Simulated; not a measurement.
Reactions of `N[SiH2]C=C[SiH3]`.

Calculated with an electronic-structure code (gas phase, PBE0-D4/def2-TZVP geometries, no zero-point term in ΔE). CBS: MP2 limit from def2 TZ/QZ plus the TZ coupled-cluster correction, frozen cores. This one scheme is used for every species. Double bonds are as drawn, so ΔE can hold a change between cis and trans. Functionals use def2-TZVPP. B3LYP here is the variant with VWN-RPA as its local correlation; programs differ in this. For Ge outer-core shells are correlated without core-valence functions, which leaves a few kJ/mol of doubt a bond. Scalar relativity is left out up to krypton. One conformer a species, not always the lowest.

| reaction | ωB97M-V (kJ/mol) | PBE0-D4 (kJ/mol) | PBE-D4 (kJ/mol) | B3LYP-D4 (kJ/mol) |
| --- | --- | --- | --- | --- |
| `N[SiH2]/C=C/[SiH3]` + H₂O → `O[SiH2]/C=C/[SiH3]` + NH₃ | -42 | -39 | -39 | -43 |
| `N[SiH2]/C=C/[SiH3]` → `CC1[SiH2]N1[SiH3]` | 44 | 35 | 37 | 50 |
| `N[SiH2]/C=C/[SiH3]` + `[OH][GeH2][SiH3]` → `[SiH3][O][GeH2][SiH3]` + `C=C[SiH2]N` | -102 | -93 | -86 | -104 |
| `N[SiH2]/C=C/[SiH3]` + H₂ → `C=C[SiH2]N` + SiH₄ | -22 | -20 | -16 | -21 |
| `N[SiH2]/C=C/[SiH3]` + `OCNCO` → `N[SiH2]NCO` + `OC/C=C/[SiH3]` | -63 | -61 | -58 | -63 |
| `N[SiH2]/C=C/[SiH3]` + CH₃OH → `CO/C=C/[SiH3]` + `N[SiH3]` | 30 | 28 | 25 | 28 |
| `N[SiH2]/C=C/[SiH3]` → `N[Si]1([SiH3])CC1` | 29 | 7 | 5 | 38 |
| `N[SiH2]/C=C/[SiH3]` + `N[SiH](O)Cl` → `N[SiH2]O[SiH](N)Cl` + `C=C[SiH3]` | -124 | -115 | -110 | -126 |
| `N[SiH2]/C=C/[SiH3]` → `NC1C[SiH2][SiH2]1` | 89 | 61 | 60 | 100 |
| `N[SiH2]/C=C/[SiH3]` → `N/C=C/[SiH3]` + `[SiH2]` | 306 | 311 | 298 | 302 |

Question: Give the CCSD(T)/CBS values in the same order. (Best estimate.)

Answer: Computed: -40, 48, -104, -20, -66, 36, 34, -124, 93, 317 kJ/mol.

Largest T1 diagnostic: 0.014, for `[SiH2]`.

Wall times of runs on species here (2 to 14 atoms): PBE-D4/def2-TZVPP single point (23 runs), 0.1 to 7 s each on 2 to 4 threads, plus one NVIDIA H100 GPU for one of the runs; CCSD(T)/def2-TZVPP single point (23 runs), 0.1 s to 16 min each on 2 to 4 threads, plus one NVIDIA H100 GPU for one of the runs. They ran on various AMD EPYC and Arm Neoverse processors (where recorded). Some hosts and some GPUs were shared, so the times are rough. The program was a development build.
